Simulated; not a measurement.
Tuning the range parameter of LC-ωPBE so that −HOMO meets the ionisation energy; basis def2-SVP. System: [Co(tn)2]2+ (C₆H₂₀CoN₄²⁺). The state is a quartet with charge 2. Geometry: PBE-D4/def2-SVP. The ionised state is a quintet, and HOMO is the level of the spin that leaves.

Geometry of the quartet:

Cartesian coordinates in Å:
```
Co -0.2555 0.2750 -0.0578
N 1.7177 0.6362 0.3521
C 2.0175 0.5349 1.8217
C 1.1591 1.4742 2.6684
C -0.3256 1.1294 2.7796
N -1.0705 1.3367 1.4906
H 2.3645 0.0132 -0.1605
H 1.9852 1.5849 0.0354
H 1.8598 -0.5218 2.1247
H 3.0919 0.7567 1.9911
H 1.5759 1.4612 3.6967
H 1.2882 2.5278 2.3296
H -0.7941 1.7464 3.5746
H -0.4617 0.0688 3.0788
H -1.0634 2.3492 1.2740
H -2.0703 1.1257 1.6502
N -0.7332 -1.7146 -0.1236
C -0.3566 -2.3422 -1.4367
C -0.9992 -1.6431 -2.6344
C -0.4842 -0.2431 -2.9662
N -0.8790 0.7817 -1.9401
H -0.3059 -2.2654 0.6402
H -1.7505 -1.8476 0.0148
H 0.7509 -2.3180 -1.5152
H -0.6508 -3.4125 -1.4274
H -0.8127 -2.2797 -3.5240
H -2.1083 -1.6331 -2.5277
H -0.8668 0.0700 -3.9601
H 0.6239 -0.2378 -3.0364
H -1.9096 0.8796 -1.9628
H -0.5366 1.7072 -2.2498
```

| ω (1/bohr) | HOMO (eV) | LUMO (eV) | vertical IE (eV) | HOMO + IE (eV) |
| --- | --- | --- | --- | --- |
| 0.1 | -14.50 | -9.93 | 16.34 | 1.84 |
| 0.15 | -15.29 | -9.33 | 16.50 | 1.20 |
| 0.3 | -17.51 | -7.90 | 17.14 | -0.37 |

Problem. Estimate the row for 0.2 bohr⁻¹.

Solution. 
```
ω (1/bohr)  HOMO (eV)  LUMO (eV)  vertical IE (eV)  HOMO + IE (eV)
       0.2     -16.07      -8.80             16.70            0.63
```

Problem. Where does the tuning condition hold?

Solution. Near ω = 0.26 bohr⁻¹, by linear interpolation.

Cost: 8 timed runs behind this (inputs of 31 atoms) needed 14 to 24 s of wall time each (median 18 s), on one NVIDIA H100 GPU, with 2 threads of AMD EPYC 7R13. Launch command: `dft run in.yaml --threads 2 --pin off --events-out ev --progress --plain --max-ram 32768MiB --backend cuda --devices 0, --max-vram 18GiB`. The hosts and some GPUs were shared, and the program was a development build.
